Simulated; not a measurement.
Reaction (formal exchange of groups at the Si–Cl bond): `CN[SiH2]Cl` + `CCCCN` → `CN[SiH2]CN` + `CCCCl`

Isolated molecules relaxed with PBE0-D4/def2-TZVP; ΔE leaves out vibrations. CCSD(T)/CBS adds triple-zeta CCSD(T) − MP2 to the extrapolated MP2 energy (def2 sets, frozen cores). Functionals use def2-TZVPP. B3LYP here is the variant with VWN-RPA as its local correlation; programs differ in this. One conformer a species, not always the lowest.

```tsv
level	ΔE (eV)
B3LYP	1.48
HF/CBS(def2)	1.60
```

**Question.** What does CCSD(T)/CBS give? (Estimate.)

**Answer.** The program gave: +1.52 eV. The listed levels differ from it by -0.04, 0.08 eV.

Largest T1 diagnostic among the species: 0.010.

In def2-TZVPP, CCSD(T) changes the Hartree–Fock value by −0.08 eV (the triples alone add −0.02 eV) and MP2 changes it by −0.03 eV. From PBE to PBE0 (25 % exact exchange), in def2-TZVPP and without D4, ΔE moves by +0.06 eV.

CCSD(T)/CBS has its own doubt, a few kJ/mol and more with outer-core shells, so smaller differences from it don't rank the levels.

Wall times of runs on species here (10 to 16 atoms): PBE0-D4/def2-TZVPP single point (4 runs), 1.9 to 4.8 s each; CCSD(T)/def2-TZVPP single point (4 runs), 95 s to 20 min each. They ran on 2 to 4 threads of Arm Neoverse V1 or Intel Xeon 6975P-C (where recorded). Some hosts were shared, so the times are rough. The program was a development build.
